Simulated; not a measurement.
Species: Dy XIV. Configuration: [Kr] 4d10 4f6 5s1 (the NIST ground configuration). Calculated with a radial shooting solver on a logarithmic mesh with Libxc functionals: scalar-relativistic Kohn-Sham, exchange-only LDA, spin-polarised, spherical densities, point nucleus; open shells are filled with parallel spins first (spin-orbit coupling, left out, can overturn this in heavy ions).

Unscreened Slater integrals over Kohn-Sham orbitals (cm^-1). They are taken over the spin-up orbitals.

\begin{tabular}{lr}
integral & value \\ \hline
F0(4f,4f) & 307490 \\
F2(4f,4f) & 154020 \\
F4(4f,4f) & 98349 \\
F6(4f,4f) & 71264 \\
F0(4f,5s) & 212460 \\
G3(4f,5s) & 32693 \\
F0(4f,4d) & 319220 \\
F2(4f,4d) & 158650 \\
F4(4f,4d) & 102710 \\
G1(4f,4d) & 184430 \\
G3(4f,4d) & 118490 \\
G5(4f,4d) & 84546 \\
F0(4f,4p) & 328410 \\
F2(4f,4p) & 164960 \\
G2(4f,4p) & 143940 \\
G4(4f,4p) & 100510 \\
F0(5s,5s) & 180470 \\
F0(5s,4d) & 216780 \\
G2(5s,4d) & 25425 \\
F0(5s,4p) & 219160 \\
G1(5s,4p) & 19578 \\
F0(4d,4d) & 335060 \\
F2(4d,4d) & 170950 \\
F4(4d,4d) & 114830 \\
F0(4d,4p) & 344930 \\
F2(4d,4p) & 177410 \\
G1(4d,4p) & 225020 \\
G3(4d,4p) & 141420 \\
F0(4p,4p) & 356180 \\
F2(4p,4p) & 186660 \\
\end{tabular}

Derived for the open shells (J is the average intra-shell exchange parameter used in DFT+U). 4f: F4/F2 = 0.639, F6/F2 = 0.463, J = (286 F2 + 195 F4 + 250 F6)/6435 = 12590 cm^-1.

The calculation behind this took 0.25 s on one thread (processor not recorded).
